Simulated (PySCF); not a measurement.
This PySCF input asks for the NMR shieldings of `C(#C)/C(F)=C\[O][GeH2][CH2]C`, C₆H₉FGeO; the geometry comes from GFN2-xTB.

```python
import basis_set_exchange as bse
import numpy as np
from pyscf import gto, dft
from pyscf.prop import nmr

atoms = """
C     3.894422    1.476621   -0.318035
C     3.204940    0.510338   -0.501535
C     2.421129   -0.632785   -0.746831
F     2.919746   -1.507617   -1.666608
C     1.251490   -0.935821   -0.173459
O     0.680703   -0.139331    0.747527
Ge   -0.936407   -0.358245    1.478882
C    -2.302714   -0.438542    0.030307
C    -2.302676    0.818085   -0.831341
H     4.483047    2.326146   -0.139900
H     0.753030   -1.855985   -0.459356
H    -0.878284   -1.623472    2.316505
H    -0.910721    0.867702    2.339632
H    -3.286103   -0.590228    0.474792
H    -2.095062   -1.317149   -0.586471
H    -1.327036    0.969825   -1.291050
H    -3.046268    0.741077   -1.622495
H    -2.531994    1.695697   -0.228841
"""
names = dict.fromkeys(["C", "F", "O", "Ge", "H"], "pcSseg-1")
basis = {el: gto.basis.parse(bse.get_basis(n, elements=[el], fmt="nwchem")) for el, n in names.items()}
mol = gto.M(atom=atoms, basis=basis, charge=0, verbose=0)
mf = dft.RKS(mol, xc="PBE0")
mf.grids.level = 2
mf.grids.alignment = dft.numint.BLKSIZE   # the property module wants whole blocks of grid points
mf.conv_tol = 1e-9
mf.kernel()

calc = nmr.RKS(mf)   # GIAO
C = mf.mo_coeff
Co = C[:, mf.mo_occ > 0]
resp = mf.gen_response(singlet=True, hermi=2)
def vind(x):   # induced exchange potential for any number of trial vectors
    d = np.einsum("pi,xij,qj->xpq", C, 2 * x.reshape(-1, C.shape[1], Co.shape[1]), Co, optimize=True)
    return np.einsum("xpq,pi,qj->xij", resp(d - d.transpose(0, 2, 1)), C, Co, optimize=True).ravel()
mo1, _ = nmr.rhf.solve_mo1(calc, with_cphf=vind)
sigma = calc.kernel(mo1)
for i, s in enumerate(sigma):   # ppm
    w = np.linalg.eigvalsh((s + s.T) / 2)
    print("%2d %-2s iso %8.1f  s11 %8.1f  s22 %8.1f  s33 %8.1f" % (i, mol.atom_pure_symbol(i), w.mean(), *w))
```

Problem. What does it print?

Solution. 
```
 0 C  iso     86.6  s11     24.8  s22     54.6  s33    180.6
 1 C  iso    109.3  s11     10.2  s22     16.9  s33    300.8
 2 C  iso     42.1  s11    -30.1  s22     72.7  s33     83.8
 3 F  iso    349.1  s11    324.5  s22    341.0  s33    381.9
 4 C  iso     35.3  s11    -57.9  s22     57.4  s33    106.2
 5 O  iso    252.5  s11    143.2  s22    263.0  s33    351.1
 6 Ge iso   1321.4  s11   1179.5  s22   1312.3  s33   1472.4
 7 C  iso    172.8  s11    159.8  s22    174.0  s33    184.6
 8 C  iso    176.2  s11    166.9  s22    173.9  s33    187.8
 9 H  iso     28.2  s11     24.8  s22     25.2  s33     34.6
10 H  iso     24.3  s11     20.7  s22     21.8  s33     30.4
11 H  iso     26.2  s11     19.6  s22     21.7  s33     37.4
12 H  iso     26.6  s11     19.7  s22     22.5  s33     37.6
13 H  iso     30.7  s11     25.4  s22     28.7  s33     38.1
14 H  iso     30.1  s11     26.0  s22     28.4  s33     35.9
15 H  iso     30.2  s11     24.5  s22     30.5  s33     35.7
16 H  iso     30.2  s11     25.1  s22     27.3  s33     38.3
17 H  iso     30.5  s11     26.0  s22     28.6  s33     37.1
```

These numbers come from an equivalent density-fitted implementation of the same equations, which agrees with the script to about 0.01 ppm for H and up to a few tenths of a ppm for heavy atoms, so last digits may differ.

Relativistic effects, spin–orbit coupling among them, are left out; they matter for Ge and for the light atoms bonded to it.

Size and cost of the density-fitted run: 222 basis functions, 110 s wall time on 1 thread of an Arm Neoverse N1, shared host; peak memory 0.98 GiB.
